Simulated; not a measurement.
Reactions of GaH6NOSi, SMILES `[NH2][GaH][SiH2]O`.

Computed with an electronic-structure code on PBE0-D4/def2-TZVP structures; ΔE is electronic, products minus reactants. CCSD(T)/CBS adds triple-zeta CCSD(T) − MP2 to the extrapolated MP2 energy (def2 sets, frozen cores). This one scheme is used for every species. Functionals use def2-TZVPP. B3LYP here is the variant with VWN-RPA as its local correlation; programs differ in this. No spin–orbit coupling; open shells (•) take unrestricted orbitals. Elements past krypton have def2 core potentials. For Br, Ga, Sn outer-core shells are correlated without core-valence functions, which leaves a few kJ/mol of doubt a bond. Scalar relativity is left out up to krypton. Each species was taken in one conformer, which may not be the lowest.

```tsv
reaction	B3LYP-D4 (eV)	PBE-D4 (eV)	ωB97M-V (eV)	CCSD(T)/CBS(def2) (eV)
`[NH2][GaH][SiH2]O` → `[NH2][GaH2]` + `O[SiH]`	1.93	2.01	1.86	1.99
`[NH2][GaH][SiH2]O` + `CCOCF` → `C[CH2][GaH][NH2]` + `O[SiH2]OCF`	-1.45	-1.29	-1.52	-1.57
`[NH2][GaH][SiH2]O` + H₂O → `O[SiH2][GaH][OH]` + NH₃	-0.28	-0.28	-0.27	-0.19
`[NH2][GaH][SiH2]O` + `CO[SiH2][SiH3]` → `O[SiH2]O[SiH2][SiH3]` + `[CH3][GaH][NH2]`	-2.10	-1.92	-2.18	-2.22
`[NH2][GaH][SiH2]O` + `C[CH2][SnH3]` → `O[SiH2][CH2][SnH3]` + `[CH3][GaH][NH2]`	-0.45	-0.39	-0.55	-0.56
`[NH2][GaH][SiH2]O` → `[NH2][GaH]`• + `O[SiH2]`•	2.97	2.99	3.13	3.26
`[NH2][GaH][SiH2]O` + SiH₄ → `O[SiH2][GaH][SiH3]` + NH₃	0.37	0.24	0.39	0.42
`[NH2][GaH][SiH2]O` + HBr → `[NH2][GaH][Br]` + silanol	-1.30	-1.16	-1.35	-1.33
`[NH2][GaH][SiH2]O` → `[NH2][GaH][OH]` + `[SiH2]`	2.79	2.90	2.75	2.79
`[NH2][GaH][SiH2]O` + `O[SiH2][SiH2]Cl` → `O[SiH2][SiH2][SiH2]Cl` + `[NH2][GaH][OH]`	0.34	0.24	0.34	0.29
```

Largest T1 diagnostic: 0.016, for `O[SiH]`.

Wall-clock times of runs on species here (2 to 13 atoms): PBE-D4/def2-TZVPP single point (25 runs), 0.25 to 4.7 s each on 2 to 4 threads; CCSD(T)/def2-TZVPP single point (25 runs), 0.3 s to 5.4 min each on 2 to 4 threads, plus one NVIDIA H100 GPU for 2 of the runs. They ran on various AMD EPYC, Arm Neoverse and Intel Xeon processors (where recorded). Some hosts and some GPUs were shared, and the program was a development build.
